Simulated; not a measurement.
Polarisabilities and homonuclear dispersion coefficients (atomic units). Code: a radial shooting solver on a logarithmic mesh with Libxc functionals. Model: non-relativistic Kohn-Sham, LDA (Slater exchange, Perdew-Wang correlation), spin-polarised, spherical densities, point nucleus; open shells are filled with parallel spins first (spin-orbit coupling, left out, can overturn this in heavy ions). Response by self-consistent Sternheimer equations with the Hartree and adiabatic LDA kernel. For heavy and open-shell atoms this level of theory can miss by tens of per cent. "Uncoupled" leaves out the induced potential. Quadrupole and octupole values are given only where no p, d or f shell is open. The Sternheimer factor gamma scales a distant field gradient at the nucleus by 1 - gamma.

species	configuration	alpha1 (bohr^3)	alpha1, uncoupled	alpha2 (bohr^5)	alpha3 (bohr^7)	C6	C8	Sternheimer gamma	recommended alpha1
In3+	[Kr] 4d10	3.369	5.009	9.010	34.15	14.73	174.1	-21.4	-
Ti	[Ar] 3d2 4s2	97.84	186.9	-	-	1107	-	-	87 +/- 10
K	[Ar] 4s1	259.9	301.9	5813	184200	3308	432100	-7.07	289.7 +/- 0.3
Pb	[Hg] 6p2	67.20	105.4	-	-	819.6	-	-	47 +/- 3
Zr+	[Kr] 4d2 5s1	56.94	86.55	-	-	474.8	-	-	-
Er2+	[Xe] 4f12	7.014	14.71	-	-	39.66	-	-	-
Al+	[Ne] 3s2	23.48	40.45	126.4	1085	117.0	3844	-0.739	-
Xe	[Xe]	28.79	47.85	237.5	3971	308.0	13280	-159	27.32 +/- 0.2
Er	[Xe] 4f12 6s2	176.3	333.8	-	-	2712	-	-	150 +/- 10

Recommended values: Schwerdtfeger and Nagle, table of static dipole polarisabilities (2023 update), measured or computed.

Beside tabulated values, note that relativity, absent from the non-relativistic runs, is large for the heavy elements.

Time and hardware: 9 timed runs behind this needed 0.4 to 2.3 s of wall time each (median 1.2 s), on one thread (processor not recorded).
